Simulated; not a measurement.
Cl5Si2 (SMILES Cl[Si](Cl)[Si](Cl)(Cl)Cl), doublet, geometry from GFN2-xTB.

Input for the program:
Input:
```yaml
crystal:
  periodic: [false, false, false]
  atoms:
    - {symbol: Cl, position_ang: [1.92244881, -1.90832571, -0.82010059]}
    - {symbol: Si, position_ang: [1.35516226, 0.01986058, -0.53632054]}
    - {symbol: Cl, position_ang: [2.56557939, 0.78134476, 0.90420712]}
    - {symbol: Si, position_ang: [-0.88689246, 0.19528931, 0.02396448]}
    - {symbol: Cl, position_ang: [-1.64091265, -0.72905730, 1.66875770]}
    - {symbol: Cl, position_ang: [-1.28936674, 2.17107244, 0.23250544]}
    - {symbol: Cl, position_ang: [-1.94338279, -0.49221647, -1.56342937]}
basis:
  gaussian:
    orbitals: cc-pVDZ
hamiltonian:
  xc: hf
magnetization: {spin_polarized: true, initial_magnetization: 1}
```

Problem. What does this run give for the number of basis functions, total energy, <S^2>?

Solution. 
The number of basis functions comes out as 126. The total energy comes out as -2875.604541 Ha and the <S^2> comes out as 0.759.

Problem. Roughly what does it cost on one core?

Solution. about 11 core-seconds (a rough figure).
